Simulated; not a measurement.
Reactions of C$_{2}$H$_{2}$FNO (`FC1=NCO1`).

Gas-phase electronic energies from the program, PBE0-D4/def2-TZVP geometries. CBS: MP2 limit from def2 TZ/QZ plus the TZ coupled-cluster correction, frozen cores. This one scheme is used for every species, atoms too. DFT in def2-TZVPP. Open shells (•) are unrestricted, without spin–orbit coupling. Spin–orbit coupling would lower the free atoms: a little for C, F, O. For Se outer-core shells are correlated without core-valence functions, so the limit isn't a true one: a few kJ/mol of doubt a bond, and 10 to 20 or more in all where bonds break to atoms. Scalar relativity is left out up to krypton. Each species was taken in one conformer, which may not be the lowest.

```tsv
reaction	PBE-D4 (eV)	MP2/CBS(def2) (eV)	CCSD(T)/CBS(def2) (eV)
`FC1=NCO1` → `N=C(F)C=O`	-0.67	-0.66	-0.74
`FC1=NCO1` + H₂Se → `[SeH]C1=NCO1` + H–F	-0.12	-0.37	-0.23
`FC1=NCO1` → 2 C• + F• + 2 H• + N• + O•	32.22	31.58	30.27
`FC1=NCO1` + HCl → `ClC1=NCO1` + H–F	0.02	-0.13	-0.02
```

Largest T1 diagnostic: 0.015, for `N=C(F)C=O`.

Wall-clock times of runs on species here (2 to 8 atoms): PBE-D4/def2-TZVPP single point (7 runs), 0.2 to 2.8 s each; CCSD(T)/def2-TZVPP single point (7 runs), 0.25 s to 2.2 min each. They ran on 2 to 4 threads of AMD EPYC 7R13 or Arm Neoverse V1 (where recorded). Some hosts were shared with other jobs. The program was a development build.
